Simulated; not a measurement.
Reactions of C₂H₃BO, SMILES `OC1=CB1`.

Program: an electronic-structure code. Geometries: PBE0-D4/def2-TZVP. ΔE: electronic, gas phase. CBS: MP2 limit from def2 TZ/QZ plus the TZ coupled-cluster correction, frozen cores. This one scheme is used for every species, atoms too. DFT in def2-TZVPP. Open shells (•) are unrestricted, without spin–orbit coupling. Spin–orbit coupling would lower the free atoms: a little for B, C, O. Each species was taken in one conformer, which may not be the lowest.

```json
{"reaction": "`OC1=CB1` → B• + 2 C• + 3 H• + O•", "CCSD(T)/CBS(def2) (kJ/mol)": "2933"}
{"reaction": "`OC1=CB1` → `C#CBO`", "CCSD(T)/CBS(def2) (kJ/mol)": "-148"}
{"reaction": "`OC1=CB1` + H–F → `FC1=CB1` + H₂O", "CCSD(T)/CBS(def2) (kJ/mol)": "?"}
{"reaction": "`OC1=CB1` → `B1C=CO1`", "CCSD(T)/CBS(def2) (kJ/mol)": "?"}
{"reaction": "`OC1=CB1` → `BC=C=O`", "CCSD(T)/CBS(def2) (kJ/mol)": "-76"}
{"reaction": "`OC1=CB1` + CH₃NH₂ → `CNC1=CB1` + H₂O", "CCSD(T)/CBS(def2) (kJ/mol)": "-53"}
```

(1) Fill in the missing values. (Best estimate.)

Largest T1 diagnostic: 0.017, for `BC=C=O`.

## Answers

(1) The calculation gave: `OC1=CB1` + H–F → `FC1=CB1` + H₂O: +37.7 kJ/mol; `OC1=CB1` → `B1C=CO1`: -45.9 kJ/mol.

Wall-clock times of runs on species here (2 to 11 atoms): PBE0-D4/def2-TZVPP single point (9 runs), 0.15 to 3.7 s each; PBE0-D4/def2-TZVP vibrational analysis (9 runs), 0.8 s to 3.7 min each. They ran on 2 threads of various AMD EPYC, Arm Neoverse and Intel Xeon processors (where recorded). Some hosts were shared with other jobs. The program was a development build.
